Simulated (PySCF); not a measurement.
Fill in the blanks.

Compound: hexafluorobenzene, C₆F₆.
InChI=1S/C6F6/c7-1-2(8)4(10)6(12)5(11)3(1)9

```csv
property,level,value
point group,PBE0-D3(BJ)/def2-SVP,D6h
"rotational constants A, B, C",PBE0-D3(BJ)/def2-SVP,"1.032, 1.032, 0.516 GHz"
dipole moment,PBE0/def2-SVPD,?
HOMO energy,PBE0/def2-SVPD,?
LUMO energy,PBE0/def2-SVPD,-1.11 eV
lowest singlet excitation,TDDFT PBE0/def2-SVPD,"5.39 eV (230 nm, f = 0.000)"
strongest line among the 10 lowest singlet transitions,TDDFT PBE0/def2-SVPD,"S5/S6 at 7.09 eV (175 nm, f = 1.199 summed over these states)"
lowest triplet excitation (Tamm–Dancoff),TDA PBE0/def2-SVPD,4.03 eV
static isotropic polarisability,PBE0/def2-SVPD,70.8 au
electronic spatial extent ⟨r²⟩ about the centre of nuclear charge,PBE0/def2-SVPD,?
13C chemical shifts (computed TMS as zero) by class,GIAO B97-2/pcSseg-2,146.8 (6 C) ppm
"isotropic shieldings of nuclei other than C and H, by class",GIAO B97-2/pcSseg-2,344 (6 F) ppm
largest of the computed one-bond spin–spin couplings (means over like bonds),B3LYP/pcJ-1,19F–13C -319.0 (×6) Hz
```

The electronic properties come from PySCF, for the isolated species, density fitting. Isolated species at its PBE0-D3(BJ)/def2-SVP geometry, gas phase.

Give the dipole moment.

0.00 D.

The HOMO energy?

-8.03 eV.

The electronic spatial extent ⟨r²⟩ about the centre of nuclear charge?

1816 bohr².

The 10 singlets span 5.39 to 7.78 eV, and their oscillator strengths add up to 1.23. With B = h/(8π²I), that is 505.379 GHz u Å² over I, the principal moments of inertia are 489.5, 489.5 and 979.0 u Å² (most abundant isotopes). The principal polarisabilities are 41.6, 85.4 and 85.4 au; their mean is the isotropic value. Point group D6h forbids a permanent dipole, so the rigid molecule has no electric-dipole pure rotational spectrum.

For the NMR shielding job (B97-2/pcSseg-2), on an INTEL XEON PLATINUM 8581C at 2.10 GHz with 2 threads, shared host with 64 logical CPUs at a one-minute load of 11, this took 61 s wall, 2.2 min CPU and 2.5 GiB of memory at its peak.

One-bond C–F couplings are unscaled; at this level they come out some 30 % too large in size.

Hardware for the timed run behind this: 2 threads of Intel Xeon Platinum 8581C. The machine was shared with other jobs.
